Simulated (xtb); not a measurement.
C₃H₇ (SMILES C[CH-]C), charge -1, singlet, at a GFN2-xTB geometry, atoms displaced at random by about 0.06 Å a coordinate; GFN2-xTB (xtb).

Starting point, a job that works:

The xtb input:
```
$ xtb mol.xyz --gfn 2 --chrg -1 --uhf 0 --ohess --json

# file mol.xyz
10

C     -0.07987967     0.01662180     0.74706235
C     -0.06093136     1.14108240    -0.19275579
C     -0.00507118    -1.22105430    -0.18812324
H      0.84861990     0.00457305     1.23898640
H      0.00781082     2.21596198     0.38608494
H      0.05552272    -2.12454736     0.42017845
H      0.86394397     1.32592095    -0.85321764
H     -0.85607544     1.28291298    -0.76187277
H     -0.89154080    -1.31038768    -0.91077626
H      0.84023036    -1.33542084    -0.87347424
```

It converges to -10.06490 Eh.

Edit:
```diff
-$ xtb mol.xyz --gfn 2 --chrg -1 --uhf 0 --ohess --json
+$ xtb mol.xyz --gfn 3 --chrg -1 --uhf 0 --ohess --json
```

### Question
What does the program do after this edit?

### Answer
--gfn 3 names no method. The program accepts it and gives the same energy as the correct input, -10.06490 Eh, so here the slip does no harm.

Edit:
```diff
-$ xtb mol.xyz --gfn 2 --chrg -1 --uhf 0 --ohess --json
+$ xtb mol.xyz --gfn 2 --chrg -1 --uhf 0 --ohess --charge=0 --json
```

### Question
What happens when this is run?

### Answer
An option is misspelt. The program ignores the option; the run is otherwise unchanged.

Edit:
```diff
-$ xtb mol.xyz --gfn 2 --chrg -1 --uhf 0 --ohess --json
+$ xtb mol.xyz --gfn 2 --chrg -1 --uhf 0 --hess --json
```

### Question
Predict the outcome of the edited job.

### Answer
--hess was run on a geometry that wasn't optimised. The run ends without an error, but with the wrong result: -10.03900 Eh against -10.06490 Eh for the correct input (16.25 kcal/mol). Signs: gap 7.16 eV in place of 9.82 eV; gradient norm 0.172 Eh/bohr in place of 0.000 Eh/bohr.
